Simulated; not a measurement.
The numbers below are computed, except where a source is named.
Cu IV, configuration [Ar] 3d8. Level of theory: scalar-relativistic Kohn-Sham, exchange-only LDA, spin-polarised, spherical densities, finite nucleus; open shells are filled with parallel spins first; Fermi nuclear charge, rms radius 3.8823 fm (a radial shooting solver on a logarithmic mesh with Libxc functionals).

Unscreened Slater integrals over Kohn-Sham orbitals (eV). They are taken over the spin-up orbitals.

F0(3d,3d): 29.486
F2(3d,3d): 13.676
F4(3d,3d): 8.5133
F0(3d,3p): 31.211
F2(3d,3p): 14.753
G1(3d,3p): 18.195
G3(3d,3p): 11.064
F0(3d,3s): 31.784
G2(3d,3s): 13.823
F0(3p,3p): 33.386
F2(3p,3p): 16.660
F0(3p,3s): 34.016
G1(3p,3s): 22.488
F0(3s,3s): 34.705

Derived for the open shells (J is the average intra-shell exchange parameter used in DFT+U). 3d: Racah B = F2/49 - 5 F4/441 = 0.1826 eV, C = 35 F4/441 = 0.6757 eV, C/B = 3.70, F4/F2 = 0.623, J = (F2 + F4)/14 = 1.585 eV.

Time and hardware: the run behind this took 0.12 s of wall time on one thread (processor not recorded).
